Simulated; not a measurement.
Values are calculated unless marked as measured or tabulated.
Species: At4+. Configuration: [Hg] 6p1 (the NIST ground configuration).

Code: a radial shooting solver on a logarithmic mesh with Libxc functionals. Model: Dirac Kohn-Sham, AM05, spin-unpolarised, spherical densities, finite nucleus; open shells are shared between the two j in proportion to 2j + 1; Fermi nuclear charge, rms radius 5.5391 fm.

Energy parts (eV):
| part | energy |
|---|---|
| total | -623263.69 |
| kinetic | 734615.04 |
| electron-nucleus | -1581726.30 |
| Hartree | 234804.13 |
| exchange-correlation | -10956.57 |

Orbitals (lengths in bohr, moments of r in powers of bohr; r(max) is where P^2 peaks; r(90%) holds 90 % of the orbital's charge):
orbital      occ.  eigenvalue (eV)  r(90%)   <1/r>       <r^4>    r(max)
1s1/2           2        -95645.69  0.0281   107.1   2.963e-07  0.009308
2s1/2           2        -17361.40   0.100   26.65  0.00004177   0.05459
2p1/2           2        -16709.68  0.0872   26.62  0.00002437   0.03965
2p3/2           4        -14113.07  0.0995   20.80  0.00004105   0.04772
3s1/2           2        -4267.246   0.244   9.759    0.001500    0.1537
3p1/2           2        -3969.533   0.235   9.676    0.001289    0.1428
3p3/2           4        -3384.278   0.259   8.145    0.001888    0.1591
3d3/2           4        -2895.149   0.233   8.050    0.001223    0.1230
3d5/2           6        -2771.956   0.240   7.717    0.001369    0.1274
4s1/2           2        -1036.576   0.521   4.162     0.03206    0.3441
4p1/2           2        -905.6154   0.527   4.055     0.03338    0.3409
4p3/2           4        -759.2205   0.577   3.524     0.04789    0.3735
4d3/2           4        -545.8055   0.595   3.335     0.05345    0.3633
4d5/2           6        -518.4885   0.611   3.218     0.05936    0.3730
4f5/2           6        -240.0751   0.653   2.906     0.07874    0.3250
4f7/2           8        -233.5729   0.662   2.862     0.08317    0.3294
5s1/2           2        -227.9572    1.12   1.773      0.6906    0.7368
5p1/2           2        -180.9558    1.19   1.657      0.8897    0.7667
5p3/2           4        -150.8817    1.32   1.462       1.317    0.8416
5d3/2           4         -83.6558    1.61   1.209       2.893    0.9483
5d5/2           6         -79.6386    1.66   1.166       3.277    0.9761
6s1/2           2         -57.8848    2.56  0.7214       18.79     1.659
6p1/2    0.333333         -45.5568    2.89  0.6369       30.27     1.842
6p3/2    0.666667         -40.8080    3.16  0.5753       42.98     2.026

The highest occupied level is 6p3/2 at -40.808 eV. The density falls to 0.001 e/bohr^3 at r = 3.47 bohr. For comparison, the ionisation energy in NIST's Atomic Spectra Database is 50.390 eV (semi-empirical). In exact Kohn-Sham theory the highest level is minus the ionisation energy, but local and semilocal functionals leave it too shallow, through self-interaction and a potential that decays too fast; potentials with the right tail come closer. Summed over all electrons, <r^2> = 40.02 bohr^2, which gives a Langevin (diamagnetic) susceptibility term of -31.7 x 10^-6 cm^3/mol.

Beside tabulated values, note that spin-unpolarised runs miss the spin-polarisation part of the exchange energy of open shells.

Run time: the calculation behind this took 0.16 s of wall time on one thread of Arm Neoverse V2. The host was shared with other jobs, which can slow a run.
